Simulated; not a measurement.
Reactions of `C#C[SiH2]F`.

Gas-phase electronic energies from the program, PBE0-D4/def2-TZVP geometries. CCSD(T)/CBS is the MP2 limit (def2-TZVPP, def2-QZVPP) plus CCSD(T) − MP2 in def2-TZVPP, frozen cores. Small cases extrapolate CCSD(T) itself. DFT in def2-TZVPP. No spin–orbit coupling; open shells (•) take unrestricted orbitals. Each species was taken in one conformer, which may not be the lowest.

```json
{"reaction": "`C#C[SiH2]F` + `[OH]`• → `C#C[SiH]F`• + H₂O", "B2PLYP (kJ/mol)": "-108", "CCSD/CBS(def2) (kJ/mol)": "-103", "CCSD(T)/CBS(def2) (kJ/mol)": "-110"}
{"reaction": "`C#C[SiH2]F` + H₂O → `C#CO` + `F[SiH3]`", "B2PLYP (kJ/mol)": "133", "CCSD/CBS(def2) (kJ/mol)": "144", "CCSD(T)/CBS(def2) (kJ/mol)": "146"}
{"reaction": "`C#C[SiH2]F` + H₂O → `C#C[SiH2]O` + H–F", "B2PLYP (kJ/mol)": "43", "CCSD/CBS(def2) (kJ/mol)": "42", "CCSD(T)/CBS(def2) (kJ/mol)": "41"}
{"reaction": "`C#C[SiH2]F` + `N[Si](F)(Cl)Cl` → `F[SiH2]N[Si](F)(Cl)Cl` + `C#C`", "B2PLYP (kJ/mol)": "-29", "CCSD/CBS(def2) (kJ/mol)": "-34", "CCSD(T)/CBS(def2) (kJ/mol)": "-34"}
{"reaction": "`C#C[SiH2]F` → `C#C` + `F[SiH]`", "B2PLYP (kJ/mol)": "240", "CCSD/CBS(def2) (kJ/mol)": "244", "CCSD(T)/CBS(def2) (kJ/mol)": "247"}
{"reaction": "`C#C[SiH2]F` → `C#CF` + `[SiH2]`", "B2PLYP (kJ/mol)": "541", "CCSD/CBS(def2) (kJ/mol)": "551", "CCSD(T)/CBS(def2) (kJ/mol)": "554"}
{"reaction": "`C#C[SiH2]F` + PH₃ → `C#C[SiH2]P` + H–F", "B2PLYP (kJ/mol)": "122", "CCSD/CBS(def2) (kJ/mol)": "115", "CCSD(T)/CBS(def2) (kJ/mol)": "110"}
{"reaction": "`C#C[SiH2]F` + `CC1(F)BO1` → `C#C[SiH](F)F` + `CC1BO1`", "B2PLYP (kJ/mol)": "-204", "CCSD/CBS(def2) (kJ/mol)": "-209", "CCSD(T)/CBS(def2) (kJ/mol)": "-207"}
{"reaction": "`C#C[SiH2]F` + `N[SiH2][SiH3]` → `F[SiH2]N[SiH2][SiH3]` + `C#C`", "B2PLYP (kJ/mol)": "-38", "CCSD/CBS(def2) (kJ/mol)": "-43", "CCSD(T)/CBS(def2) (kJ/mol)": "-43"}
```

Largest T1 diagnostic: 0.024, for `C#C[SiH]F`•.

Extrapolated directly: `C#C[SiH2]F` + H₂O → `C#CO` + `F[SiH3]`; `C#C[SiH2]F` → `C#C` + `F[SiH]`; `C#C[SiH2]F` → `C#CF` + `[SiH2]`.

Wall-clock times of runs on species here (2 to 13 atoms): PBE0-D4/def2-TZVPP single point (21 runs), 0.15 to 13 s each on 2 to 4 threads; PBE0-D4/def2-TZVP vibrational analysis (19 runs), 0.8 s to 4.4 min each on 2 to 4 threads, plus one NVIDIA H100 GPU for one of the runs. They ran on various AMD EPYC and Arm Neoverse processors (where recorded). Some hosts and some GPUs were shared, so the times are rough. The program was a development build.
